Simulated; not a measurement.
The numbers below are computed, except where a source is named.
Po3+, 81 electrons, occupied as [Hg] 6p1. Code: a radial shooting solver on a logarithmic mesh with Libxc functionals. Model: scalar-relativistic Kohn-Sham, SOGGA, spin-polarised, spherical densities, finite nucleus; open shells are filled with parallel spins first (spin-orbit coupling, left out, can overturn this in heavy ions); Fermi nuclear charge, rms radius 5.5628 fm.

Unscreened Slater integrals over Kohn-Sham orbitals (hartree). They are taken over the spin-up orbitals. Empty in this configuration: 7s.

integral,value
"F0(6p,6p)",0.38221
"F2(6p,6p)",0.21085
"F0(6p,6s)",0.41605
"G1(6p,6s)",0.26274
"F0(6p,5d)",0.46424
"F2(6p,5d)",0.15542
"G1(6p,5d)",0.057439
"G3(6p,5d)",0.050746
"F0(6p,5p)",0.47764
"F2(6p,5p)",0.12324
"G0(6p,5p)",0.021660
"G2(6p,5p)",0.029568
"F0(6p,7s)",0.26035
"G1(6p,7s)",0.033150
"F0(6s,6s)",0.46637
"F0(6s,5d)",0.54774
"G2(6s,5d)",0.11187
"F0(6s,5p)",0.56940
"G1(6s,5p)",0.046813
"F0(6s,7s)",0.26936
"G0(6s,7s)",0.016086
"F0(5d,5d)",0.77361
"F2(5d,5d)",0.40710
"F4(5d,5d)",0.27342
"F0(5d,5p)",0.85557
"F2(5d,5p)",0.43720
"G1(5d,5p)",0.53644
"G3(5d,5p)",0.33516
"F0(5d,7s)",0.28558
"G2(5d,7s)",0.016562
"F0(5p,5p)",0.97639
"F2(5p,5p)",0.52709
"F0(5p,7s)",0.29050
"G1(5p,7s)",0.0093510
"F0(7s,7s)",0.21979

Derived for the open shells (J is the average intra-shell exchange parameter used in DFT+U). 6p: J = F2/5 = 0.04217 hartree.

Run time: the run behind this took 0.43 s (wall time) on one thread (processor not recorded).
